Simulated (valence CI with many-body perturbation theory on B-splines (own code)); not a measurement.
# Hyperfine factors and g values of Sg101+

Calculated by relativistic CI+MBPT: three valence electrons over a frozen Dirac-Fock core [He], radial functions for each j: 11 s, 11 p, 10 d, 8 f, 5 g, 2 h, with the one-electron correlation potential Σ1, the two-electron term Σ2, the three-electron term Σ3, Breit, model QED; selected CI, second order for the rest, scaled by the run's own slope (own B-spline code, finite nucleus).

The last digits are not significant, and no measured levels were compared; by estimate large intervals hold to a few tenths of a per cent, small ones and those within an open d or f shell to about a per cent.

A/g_I is the dipole constant over the nuclear g factor μ/I (μ in nuclear magnetons, uniformly magnetised nucleus), B/Q the quadrupole constant per barn. Both hold the static response of the core; the bare values leave it out. Large factors of s and p1/2 electrons are usually good to 5 to 10 %; those of open d and f shells near neutrality can be off by tens of per cent, and small factors of p3/2, d and f electrons come from cancelling terms and can be off by a factor of two or in sign, in half-filled shells by more. B is blank for J = 1/2, where it vanishes, and for nearly pure S terms. Energies count from the lowest level.

Levels are named by their leading jj configuration (3d3/2^4 stands for four electrons in 3d with j = 3/2), which in mixed levels can hold well under half, so a name can repeat and another be missing. Letters in brackets count levels of one name in rising energy.

```csv
Level,E (× 10³ cm⁻¹),g,A/g_I (MHz),A/g_I bare,B/Q (MHz/b),B/Q bare
(2s^2 2p1/2) J=1/2,0.00,0.544,6.74e+07,6.73e+07,,
(2s 2p1/2^2) J=1/2,4097.1,1.904,1.74e+08,1.72e+08,,
(2s^2 2p3/2) J=3/2,68090,1.256,2830000,2880000,6130000,6140000
(2s 2p1/2 2p3/2) J=3/2 [a],70875,1.568,3.66e+07,3.63e+07,4750000,4760000
(2s 2p1/2 2p3/2) J=5/2,71186,1.242,5.01e+07,4.98e+07,5790000,5790000
(2s 2p1/2 2p3/2) J=3/2 [b],72289,0.932,435000,679000,2830000,2830000
(2s 2p1/2 2p3/2) J=1/2,72325,1.274,-7.60e+07,-7.53e+07,,
(2p1/2^2 2p3/2) J=3/2,76421,1.259,2670000,2800000,6020000,6020000
(2s 2p3/2^2) J=5/2,139180,1.378,3.73e+07,3.70e+07,327000,327000
(2s 2p3/2^2) J=1/2,140690,1.873,1.75e+08,1.74e+08,,
(2s 2p3/2^2) J=3/2,140710,1.130,-3.17e+07,-3.13e+07,-271000,-271000
(2p1/2 2p3/2^2) J=3/2,143770,1.398,-1.03e+07,-1.01e+07,134000,134000
(2p1/2 2p3/2^2) J=5/2,143880,1.113,1.57e+07,1.58e+07,-9500,-9510
(2p1/2 2p3/2^2) J=1/2,144740,0.543,6.79e+07,6.76e+07,,
(2p3/2^3) J=3/2,212620,1.252,2710000,2840000,-6190000,-6200000
(2s^2 3s) J=1/2,212790,1.952,5.16e+07,5.12e+07,,
(2s^2 3p1/2) J=1/2,214030,0.624,2.10e+07,2.10e+07,,
(2s 2p1/2 3s) J=1/2 [a],215420,2.341,1.06e+08,1.05e+08,,
(2s 2p1/2 3s) J=3/2,215680,1.463,9.81e+07,9.73e+07,-214000,-215000
(2s 2p1/2 3s) J=1/2 [b],216230,0.576,8.99e+07,8.95e+07,,
(2s 2p1/2 3p1/2) J=1/2 [a],216430,0.201,-3130000,-2750000,,
(2s 2p1/2 3p1/2) J=3/2,216670,1.017,8.81e+07,8.74e+07,-204000,-204000
(2s 2p1/2 3p1/2) J=1/2 [b],217520,1.835,1.78e+08,1.77e+08,,
(2p1/2^2 3s) J=1/2,220160,1.954,5.08e+07,5.04e+07,,
(2p1/2^2 3p1/2) J=1/2,221050,0.615,2.13e+07,2.13e+07,,
(2s^2 3p3/2) J=3/2,234160,1.299,896000,919000,2050000,2050000
(2s^2 3d3/2) J=3/2,234840,0.765,568000,568000,403000,405000
(2s 2p1/2 3p3/2) J=3/2 [a],236770,1.378,7610000,7550000,2020000,2020000
(2s 2p1/2 3p3/2) J=5/2,237050,1.267,4.91e+07,4.88e+07,1830000,1830000
(2s 2p1/2 3p3/2) J=3/2 [b],237150,1.197,2.64e+07,2.62e+07,587000,588000
(2s 2p1/2 3p3/2) J=1/2,237190,1.352,-7.96e+07,-7.89e+07,,
(2s 2p1/2 3d3/2) J=3/2 [a],237350,0.585,-1.19e+07,-1.17e+07,384000,385000
(2s 2p1/2 3d3/2) J=5/2,237630,0.949,4.90e+07,4.86e+07,198000,200000
(2s 2p1/2 3d3/2) J=3/2 [b],237790,1.070,4.52e+07,4.47e+07,247000,248000
(2s 2p1/2 3d3/2) J=1/2,237850,0.461,-8.03e+07,-7.96e+07,,
(2s^2 3d5/2) J=5/2,239270,1.168,270000,269000,399000,400000
(2p1/2^2 3p3/2) J=3/2,241330,1.293,-475000,-431000,1970000,1970000
(2s 2p1/2 3d5/2) J=5/2 [a],241800,1.279,9850000,9720000,388000,389000
(2p1/2^2 3d3/2) J=3/2,241880,0.764,497000,495000,383000,385000
(2s 2p1/2 3d5/2) J=7/2,242080,1.183,3.49e+07,3.47e+07,172000,174000
```

Timing: the run behind this needed 1.8 min on one thread of Intel Xeon Platinum 8259CL (Skylake/Cascade Lake). The host was shared with other jobs.
